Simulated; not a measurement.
Reactions of `[NH2][AlH][CH2]Cl`.

Calculated with an electronic-structure code (gas phase, PBE0-D4/def2-TZVP geometries, no zero-point term in ΔE). CCSD(T)/CBS adds triple-zeta CCSD(T) − MP2 to the extrapolated MP2 energy (def2 sets, frozen cores). This one scheme is used for every species. Triplets are unrestricted, without spin–orbit coupling. def2 core potentials past Kr. For Se, Te outer-core shells are correlated without core-valence functions, which leaves a few kJ/mol of doubt a bond. Scalar relativity is left out up to krypton. One conformer a species, not always the lowest. Close contacts that the SMILES don't draw, and that count in the energies: Cl···Al 2.70 Å in `[NH2][AlH][CH2]Cl`.

(1) Order these by ΔE at CCSD(T)/CBS, lowest first. (Best estimate.)
A. `[NH2][AlH][CH2]Cl` + `CB(N)[SiH2]O` → `[NH2][AlH][SiH2]O` + `CB(N)CCl`
B. `[NH2][AlH][CH2]Cl` → `[CH2]` (triplet) + `[NH2][AlH][Cl]`
C. `[NH2][AlH][CH2]Cl` + `O[SiH2][SiH3]` → `[NH2][AlH][O][SiH2][SiH3]` + `CCl`
D. `[NH2][AlH][CH2]Cl` + `O=CO[SiH3]` → `[NH2][AlH][C](=O)O[SiH3]` + `CCl`
E. `[NH2][AlH][CH2]Cl` + `CC[SiH2][TeH]` → `[NH2][AlH][SiH2][TeH]` + `CCCCl`
F. `[NH2][AlH][CH2]Cl` + `[CH3][Al]([OH])[OH]` → `[AlH2][CH2]Cl` + `N[CH2][Al]([OH])[OH]`
G. `[NH2][AlH][CH2]Cl` + H₂ → `[AlH2][CH2]Cl` + NH₃
H. `[NH2][AlH][CH2]Cl` + `C=[Se]` → `[NH2][AlH][CH2]C=[Se]` + HCl

Largest T1 diagnostic: 0.017, for `[NH2][AlH][CH2]C=[Se]`.

Results:

(1) C (-1.73 eV), H (-0.76 eV), A (-0.20 eV), D (-0.04 eV), E (+0.09 eV), G (+0.92 eV), F (+2.26 eV), B (+2.47 eV).

Wall times of runs on species here (2 to 13 atoms): PBE0-D4/def2-TZVP relaxation (22 runs), 0.15 to 97 s each; PBE0-D4/def2-TZVP vibrational analysis (15 runs), 0.15 s to 6.6 min each. They ran on 2 to 4 threads of various AMD EPYC, Arm Neoverse and Intel Xeon processors (where recorded). Some hosts were shared with other jobs. The program was a development build.
